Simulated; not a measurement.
Geometry optimisation, DFT PBE-D3(BJ), scalar-relativistic, plane waves, PAW.

Input file:

```yaml
crystal:
  lattice:
    - [7.53, 0.0, 0.0]
    - [-3.765, 6.521171, 0.0]
    - [0.0, 0.0, 12.0]
  atoms:
    - { symbol: B, position: [0.0, 0.0, 0.0833333] }
    - { symbol: "N", position: [0.2222222, 0.1111111, 0.0833333] }
    - { symbol: B, position: [0.0, 0.3333333, 0.0833333] }
    - { symbol: "N", position: [0.2222222, 0.4444444, 0.0833333] }
    - { symbol: B, position: [0.0, 0.6666667, 0.0833333] }
    - { symbol: "N", position: [0.2222222, 0.7777778, 0.0833333] }
    - { symbol: B, position: [0.3333333, 0.0, 0.0833333] }
    - { symbol: "N", position: [0.5555556, 0.1111111, 0.0833333] }
    - { symbol: B, position: [0.3333333, 0.3333333, 0.0833333] }
    - { symbol: "N", position: [0.5555556, 0.4444444, 0.0833333] }
    - { symbol: B, position: [0.3333333, 0.6666667, 0.0833333] }
    - { symbol: "N", position: [0.5555556, 0.7777778, 0.0833333] }
    - { symbol: B, position: [0.6666667, 0.0, 0.0833333] }
    - { symbol: "N", position: [0.8888889, 0.1111111, 0.0833333] }
    - { symbol: B, position: [0.6666667, 0.3333333, 0.0833333] }
    - { symbol: "N", position: [0.8888889, 0.4444444, 0.0833333] }
    - { symbol: B, position: [0.6666667, 0.6666667, 0.0833333] }
    - { symbol: "N", position: [0.8888889, 0.7777778, 0.0833333] }
    - { symbol: B, position: [0.705869, 0.9716384, 0.2225], spin: 1.0 }
magnetization:
  spin_polarized: true
basis:
  ecutwfc: 420.0
kpoints:
  mp_grid: { grid: [2, 2, 1] }
hamiltonian:
  xc: pbe
  dispersion: d3bj
  pseudopotentials: { kind: paw, paw: { folder: soft_1 } }
scf:
  occupations: { method: fermi_dirac, width: 0.02 }
  lower_state_search: "off"
relax:
  f_tol: 0.03
  max_steps: 60
  adjacent_minimum: "off"
```

Launched with:

```bash
$ dft run input.yaml --threads 2 --pin off --max-ram 5120MiB --backend cpu --events-out ev --progress --plain --runs-dir out
```

Question: Where does it end, and by what steps?

Answer: The forces met the threshold. Limits of this set-up: slab without dipole correction. After 12 steps the energy has fallen by 0.730 eV; B19 moved furthest, 0.82 Å.

```csv
step,energy less start (eV),largest force component (eV/Å),accepted
0,0.0000,1.981,yes
1,-0.4160,1.244,yes
2,-0.4811,0.457,yes
3,-0.5101,0.418,yes
4,-0.5409,0.415,yes
5,-0.5914,0.465,yes
6,-0.6450,0.264,yes
7,-0.6864,0.364,yes
8,-0.6946,0.520,yes
9,-0.7000,0.671,yes
10,-0.7245,0.265,yes
11,-0.7161,0.506,no
12,-0.7303,0.027,yes
```

```xyz
19
Lattice="7.5300 0.0000 0.0000 -3.7650 6.5212 0.0000 0.0000 0.0000 12.0000" Properties=species:S:1:pos:R:3
B 0.013 -0.049 0.991
N 1.233 0.688 0.898
B -1.272 2.177 0.992
N -0.023 2.864 0.899
B -2.532 4.313 0.985
N -1.284 5.033 0.974
B 2.489 -0.036 0.952
N 3.720 0.693 1.018
B 1.233 2.139 0.904
N 2.484 2.861 0.909
B -0.022 4.314 0.953
N 1.224 5.016 1.019
B 4.940 -0.068 1.329
N 6.279 0.705 1.164
B 3.731 2.127 0.976
N 4.995 2.860 1.001
B 2.472 4.308 0.976
N 3.738 5.036 1.000
B 2.125 7.005 2.731
```

Time of the run: 43 s on 2 threads of AMD EPYC 9B45 (Zen 5), on a shared host, peak memory 1 GiB.
